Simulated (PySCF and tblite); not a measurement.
C6H7F, numbered as in [F:1][C@@H:2]1[CH:3]=[CH:4][CH:5]=[CH:6][CH2:7]1.

Geometries GFN2-xTB; weights from PBE0-D3(BJ)/pcSseg-1 energies and GFN2-xTB thermal corrections, with symmetry numbers and mirror pairs. Conformers within 2.5 kcal/mol (GFN2-xTB free energy) were kept, 5 at most. Couplings: B3LYP/6-31G* with pcJ-1 on H, F (gas phase; spin-dipole term only for pairs with B, N, F, Si or P). Couplings are for ¹⁹F, ¹H. H–H couplings come out 0.1 to 0.9 Hz lower than with pcJ-1 on all atoms. Of two unlike H on one atom, a is the less shielded (PBE0/pcSseg-1). Run with PySCF (density fitting) and tblite.

The 6-ring runs over atoms 2–3–4–5–6–7.

```csv
conformer,shape,weight %
1,"6-ring half-chair (ring torsions 4, 13, 0, -27, 41, -31°)",100.0
```

Dihedral angles along the coupling paths:

```csv
coupling,conformer,dihedral (°)
"³J(F1,H3)",1,31
"³J(F1,H7a)",1,43
"³J(F1,H7b)",1,-74
"³J(H2,H3)",1,-84
"³J(H2,H7a)",1,159
"³J(H2,H7b)",1,42
"³J(H3,H4)",1,0
"³J(H4,H5)",1,12
"³J(H5,H6)",1,-2
"³J(H6,H7a)",1,-84
"³J(H6,H7b)",1,34
```

(1) What are these vicinal couplings in each conformer, and averaged?

Computed couplings to fluorine can be off by tens of per cent at such levels.

Results:

(1) 
| coupling | conformer | dihedral (°) | J (Hz) | average (Hz) |
| --- | --- | --- | --- | --- |
| ³J(F1,H3) | 1 | 31 | 16.3 | 16.3 |
| ³J(F1,H7a) | 1 | 43 | 31.4 | 31.4 |
| ³J(F1,H7b) | 1 | -74 | -0.3 | -0.3 |
| ³J(H2,H3) | 1 | -84 | 2.7 | 2.7 |
| ³J(H2,H7a) | 1 | 159 | 19.3 | 19.3 |
| ³J(H2,H7b) | 1 | 42 | 11.5 | 11.5 |
| ³J(H3,H4) | 1 | 0 | 11.4 | 11.4 |
| ³J(H4,H5) | 1 | 12 | 6.5 | 6.5 |
| ³J(H5,H6) | 1 | -2 | 11.0 | 11.0 |
| ³J(H6,H7a) | 1 | -84 | 3.7 | 3.7 |
| ³J(H6,H7b) | 1 | 34 | 7.5 | 7.5 |

The calculation behind this (14 atoms in its input) took 43 s (wall time) on one thread of Arm Neoverse V1. The host was shared with other jobs.
